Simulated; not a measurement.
Results of a calculation; reference values are marked as such.
All-electron atom: the einsteinium ion Es79+ in [Ar] 3d2. Code: a radial shooting solver on a logarithmic mesh with Libxc functionals. Model: Dirac Kohn-Sham, PBE, spin-unpolarised, spherical densities, finite nucleus; open shells fill j = l - 1/2 first; Fermi nuclear charge, rms radius 5.85 fm (estimated from 0.836 A^(1/3) + 0.57 fm).

Normalised radial functions P(r) = r R(r) (large component), r in bohr:

```
   r/bohr * 2s1/2, o 2p1/2 (the largest magnitude, 4.52, reaches the edge; | marks zero, & curves that meet)
  0.00108                             | o      *
  0.00134                             | o       *
 0.001663                             |  o       *
 0.002048                             |  o        *
 0.002541                             |   o        *
 0.003154                             |    o        *
 0.003914                             |     o        *
 0.004858                             |       o      *
 0.005981                             |        o    *
 0.007423                             |          o *
 0.009213                             |         *   o
  0.01143                             |     *          o
  0.01419                             |*                  o
  0.01761                       *     |                      o
  0.02169                *            |                        o
  0.02691          *                  |                          o
   0.0334     *                       |                          o
  0.04146  *                          |                        o
  0.05145   *                         |                     o
  0.06386        *                    |               o
  0.07862              *              |          o
  0.09758                    *        |     o
   0.1211                         *   |  o
   0.1503                            *|o
   0.1865                             &
   0.2315                             &
    0.285                             &
   0.3538                             &
   0.4391                             &
```

2s1/2: eigenvalue -33408 eV, 1 radial node at r = 0.0147 bohr, <r> = 0.0500 bohr, 90 % of the charge inside 0.0796 bohr. 2p1/2: eigenvalue -32622 eV, 0 radial nodes, <r> = 0.0400 bohr, 90 % of the charge inside 0.0683 bohr.

The calculation behind this needed 0.07 s on one thread (processor not recorded).
